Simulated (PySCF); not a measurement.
**Question.** What does the PBE0-D3(BJ)/def2-SVP structure of Cu(IH)Ph, `c1cc[c]([Cu]<-[c-]2[nH]cc[nH+]2)cc1` look like in three dimensions? (Singlet state.)

**Answer.** 
```xyz
21
C9H9CuN2 angstrom
Cu    -0.0012   -0.0157    0.4422
C     -0.0006   -0.0309    2.3624
N      0.0876   -1.0866    3.2029
C      0.0491   -0.7199    4.5304
C     -0.0660    0.6342    4.5374
N     -0.0936    1.0157    3.2138
H      0.1702   -2.0364    2.8644
H      0.1076   -1.4325    5.3479
H     -0.1298    1.3376    5.3621
H     -0.1739    1.9692    2.8849
C     -0.0063    0.0089   -1.4736
C     -1.1938   -0.1106   -2.2245
C     -1.2086   -0.0904   -3.6208
C     -0.0166    0.0527   -4.3299
C      1.1803    0.1741   -3.6251
C      1.1759    0.1517   -2.2287
H     -2.1538   -0.2247   -1.7078
H     -2.1563   -0.1865   -4.1603
H     -0.0205    0.0697   -5.4235
H      2.1241    0.2866   -4.1681
H      2.1396    0.2497   -1.7157
```

Orientation and origin are arbitrary. Atoms count from 1 in this order. N3 (nitrogen bonded to 2 C and H) is planar (angles 125.1°, 122.0° and 112.9°, sum 360.0°, 0.00 Å off the plane of its three neighbours). The C–C distances run from 1.359 Å (C4–C5) to 1.410 Å (C11–C12), a spread of 0.051 Å. The 4 C–N bonds span 1.352 Å (C2–N3) to 1.378 Å (N3–C4), a spread of 0.026 Å.

Bonds between heavy atoms (Å): Cu1–C2 1.920, Cu1–C11 1.916, C2–N3 1.352, C2–N6 1.352, N3–C4 1.378, C4–C5 1.359, C5–N6 1.378, C11–C12 1.410, C11–C16 1.410, C12–C13 1.397, C13–C14 1.394, C14–C15 1.394, C15–C16 1.397.

Method used: PBE0-D3(BJ)/def2-SVP geometry optimisation, gas phase (PySCF).

Whether it is a minimum is left open (no frequencies). Torsions: Cu1–C2–N3–C4 180°, Cu1–C2–N6–C5 180°, C2–N3–C4–C5 0°, N3–C4–C5–N6 0°, C4–C5–N6–C2 0°.

The PBE0-D3(BJ)/def2-SVP geometry optimisation behind this (21 atoms in its input) took 17 min on one thread of Intel Xeon at 2.5 GHz, with a peak memory of 1.6 GiB. The host was shared with other jobs.
